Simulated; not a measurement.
All-electron atom: Lr2+ in [Rn] 5f14 7s1. Calculated with a radial shooting solver on a logarithmic mesh with Libxc functionals: non-relativistic Kohn-Sham, PBE, spin-unpolarised, spherical densities, point nucleus; relativity is left out, which matters for an element this heavy.

Normalised radial functions P(r) = r R(r), r in bohr:

```
   r/bohr * 5d, o 6p (the largest magnitude, 1.33, reaches the edge; | marks zero, & curves that meet)
 0.002387                             &
 0.003287                             &
 0.004527                             &
 0.006184                             *o
 0.008516                             *o
  0.01173                             * o
  0.01615                             |*o
  0.02224                             | *o
  0.03063                             |  o*
  0.04185                             |  o   *
  0.05763                             o         *
  0.07936                          o  |           *
   0.1093                        o    |       *
   0.1505                         *  o|
   0.2056              *              |    o
   0.2831                *            |     o
   0.3899                          o  |    *
    0.537                   o         |                        *
   0.7395                           o |                          *
     1.01                             |           o   *
    1.391                             |    *             o
    1.916                             |*             o
    2.639                             *      o
    3.634                             * o
    4.964                             &
    6.836                             &
    9.414                             &
```

5d: eigenvalue -178.57 eV, 2 radial nodes at r = 0.138, 0.362 bohr, <r> = 0.707 bohr, 90 % of the charge inside 1.02 bohr. 6p: eigenvalue -42.771 eV, 4 radial nodes at r = 0.0580, 0.158, 0.352, 0.773 bohr, <r> = 1.60 bohr, 90 % of the charge inside 2.31 bohr.

Timing: the run behind this needed 0.11 s of wall time on one thread (processor not recorded).
